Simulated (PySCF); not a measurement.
## Cu(IH)F: computed shieldings and shifts

Cu(IH)F, C3H4CuFN2.

Bonds: Cu1-C2 1.863 Å, Cu1-F11 1.759 Å, C2-N3 1.354 Å, C2-N6 1.354 Å, N3-C4 1.378 Å, C4-C5 1.359 Å, C5-N6 1.378 Å. N3 carries H7; C4 carries H8; C5 carries H9; N6 carries H10.

GIAO calculations in PySCF 2.14 on the PBE0-D3(BJ)/def2-SVP structure: isolated species, non-relativistic, equivalent atoms averaged; basis pcSseg-1 (pcSseg-2 on Cu).

Problem. Give the isotropic shieldings (ppm) with B3LYP, PBE, PBE0.

Solution. 
```csv
atoms,environment,B3LYP,PBE,PBE0
Cu1,"Cu bonded to C, F",590,406,649
F11,fluorine bonded to Cu,433.6,384.6,441.8
N3/N6,"nitrogen bonded to 2 C, H",58.1,63.3,63.5
C2,"carbon bonded to Cu, 2 N",-7.0,8.4,0.5
C4/C5,"carbon bonded to C, N, H",58.9,63.5,64.3
H7/H10,hydrogen on a nitrogen bonded to 2 C,22.94,22.98,22.71
H8/H9,"hydrogen on a carbon bonded to C, N",24.55,24.50,24.33
HOMO–LUMO gap (eV),–,5.21,3.33,5.62
```

Problem. And the chemical shifts, against references computed in the same way?

Solution. 
```tsv
atoms	nucleus, reference	B3LYP	PBE	PBE0
F11	¹⁹F, CFCl3	-261.7	-239.9	-264.6
N3/N6	¹⁵N, NH3	205.4	201.8	202.1
C2	¹³C, TMS	186.3	171.6	184.0
C4/C5	¹³C, TMS	120.4	116.5	120.1
H7/H10	¹H, TMS	8.45	8.22	8.56
H8/H9	¹H, TMS	6.83	6.70	6.94
```

Problem. Which part of the shielding of Cu1 depends on the functional?

Solution. Diamagnetic: B3LYP 2404, PBE 2404, PBE0 2405 ppm; paramagnetic: B3LYP -1814, PBE -1998, PBE0 -1756 ppm. The diamagnetic part, set mainly by inner electrons, hardly moves; the paramagnetic part goes with low-lying magnetically allowed excitations and carries the spread.

Problem. What couplings does PBE/pcJ-1 (pcSseg-1 on Cu) (spin–dipole term only in couplings to heteroatoms) give?

Solution. ¹J(C4,H8) = 189.6, ¹J(N3,H7) = -98.8, ¹J(C4,C5) = 76.4, ¹J(N3,C4) = -8.0, ¹J(C2,N3) = -2.1, ²J(C2,F11) = 32.3, ²J(C2,H7) = 12.8, ²J(C4,H9) = 12.6, ²J(C4,H7) = 7.1, ²J(N3,C5) = -4.7, ²J(N3,H8) = -3.7, ³J(N3,H10) = -7.2, ³J(C4,H10) = 6.1, ³J(N3,H9) = -4.9 Hz (averaged over equivalent pairs; isotopes ¹³C, ¹H, ¹⁵N, ¹⁹F).

Unscaled 19F shifts against computed CFCl3 carry errors that often reach 10 to 50 ppm. Experimental scales use liquid or dissolved standards, which lie at an offset from isolated NH3 (liquid NH3: subtract about 20 ppm). Unscaled 15N shifts of sp2 nitrogen come out 20 to 40 ppm too high even then.

Wall-clock times with 11 atoms in the input: B3LYP/pcSseg-1 Cu:pcSseg-2 NMR shielding, 56 s; PBE0/pcSseg-1 Cu:pcSseg-2 NMR shielding, 86 s; PBE/pcSseg-1 Cu:pcSseg-2 NMR shielding, 95 s; PBE/pcJ-1 Cu:pcSseg-1 indirect spin-spin coupling, 97 s. They ran on one thread of Intel Xeon at 2.5 GHz. This isn't a like-for-like benchmark. The hosts were shared with other jobs.
